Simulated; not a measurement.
Reactions of `[OH][GeH2][SnH3]`.

Calculated with an electronic-structure code (gas phase, PBE0-D4/def2-TZVP geometries, no zero-point term in ΔE). CBS: MP2 limit from def2 TZ/QZ plus the TZ coupled-cluster correction, frozen cores. This one scheme is used for every species. Elements past krypton have def2 core potentials. For Ge, Sn outer-core shells are correlated without core-valence functions, which leaves a few kJ/mol of doubt a bond. Scalar relativity is left out up to krypton. One conformer a species, not always the lowest.

Question: Order these by ΔE at CCSD(T)/CBS, lowest first. (Best estimate.)
A. `[OH][GeH2][SnH3]` + `N[SiH](O)F` → `[OH][GeH2][NH][SiH](O)F` + `[SnH4]`
B. `[OH][GeH2][SnH3]` + `C[SiH2]N` → `C[SiH2][NH][SnH3]` + `[OH][GeH3]`
C. `[OH][GeH2][SnH3]` + `CCN` → `CC[NH][SnH3]` + `[OH][GeH3]`
D. `[OH][GeH2][SnH3]` + `[F][GeH3]` → `[OH][GeH2][F]` + `[GeH3][SnH3]`
E. `[OH][GeH2][SnH3]` + `C#CC(O)Cl` → `C#C[CH](Cl)[SnH3]` + `[OH][GeH2][OH]`
F. `[OH][GeH2][SnH3]` + `O[SiH2]O[SiH2]F` → `O[SiH2][O][GeH2][OH]` + `F[SiH2][SnH3]`

Answer: E (-14.2 kcal/mol), D (-7.6 kcal/mol), A (+1.0 kcal/mol), B (+8.0 kcal/mol), C (+12.0 kcal/mol), F (+23.0 kcal/mol).

Largest T1 diagnostic: 0.013, for `[SnH4]`.

Wall times of runs on species here: PBE0-D4/def2-TZVP vibrational analysis (14 runs), 11 s to 3.5 min each. They ran on 2 to 4 threads of various AMD EPYC, Arm Neoverse and Intel Xeon processors (where recorded). Some shared hosts; development build.
